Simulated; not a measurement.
Two isomers of C4H9B: A = `B/C(C)=C/C`, B = `C=C(C)BC`.

Computed with an electronic-structure code on PBE0-D4/def2-TZVP structures; ΔE is electronic, products minus reactants. CCSD(T)/CBS is the MP2 limit (def2-TZVPP, def2-QZVPP) plus CCSD(T) − MP2 in def2-TZVPP, frozen cores. DFT in def2-TZVPP. B3LYP here is the variant with VWN-RPA as its local correlation; programs differ in this. One conformer a species, not always the lowest.

Which is lower in electronic energy at CCSD(T)/CBS, and by how much? (Best estimate.)

The calculation gave: B, by 9.7 kcal/mol.

Give E(B) − E(A) in kcal/mol with B2PLYP, ωB97M-V, MP2/def2-TZVPP, PBE-D4, PBE0-D4, B3LYP, HF/def2-TZVPP. (An estimate is asked.)

Computed: B2PLYP -9.5, ωB97M-V -9.7, MP2/def2-TZVPP -9.2, PBE-D4 -9.2, PBE0-D4 -9.4, B3LYP -9.6, HF/def2-TZVPP -9.7. None reverses the order clearly.

Largest T1 diagnostic: 0.010.

Wall-clock times of runs on species here: CCSD(T)/def2-TZVPP single point (2 runs), 3 to 3.9 min each. They ran on 4 threads of Arm Neoverse V1 or Arm Neoverse V2. Shared hosts; development build.
